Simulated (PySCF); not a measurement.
## Po: excitation energy

Po [Xe] 4f14 5d10 6s2 6p4 (3P) → Po [Xe] 4f14 5d10 6s2 6p3 7s1 (5S), as a difference of total energies. Calculation: PySCF 2.14, in aug-cc-pVTZ-PP with one added diffuse shell each of d, f type with ECP60MDF (6s5p5d3f, 67 functions); a scalar-relativistic core potential. Correlated levels: valence: 5s2 5p6 5d10 frozen. The calculations carry no spin-orbit coupling.

```
           method  excitation energy (eV)
              UHF                   4.088
              LDA                   4.786
              PBE                   4.628
             PBE0                   4.691
           r2SCAN                   4.802
             PW91                   4.665
          wB97M-V                   4.838
            B97-3                   4.886
        BHandHLYP                   4.941
    MP2 (valence)                   4.410
SCS-MP2 (valence)                   4.599
```

Task: How much does correlation contribute at MP2 (valence)?

Result: 4.410 − (4.088) = 0.322 eV, measured against UHF.

Spin-orbit coupling is strong in these open shells (close to jj coupling). The scalar numbers leave it out and a first-order estimate fails, so it can dominate the gap to the real levels.

The promoted electron is Rydberg-like, and one or two diffuse shells describe it only roughly, which tends to raise the upper state.
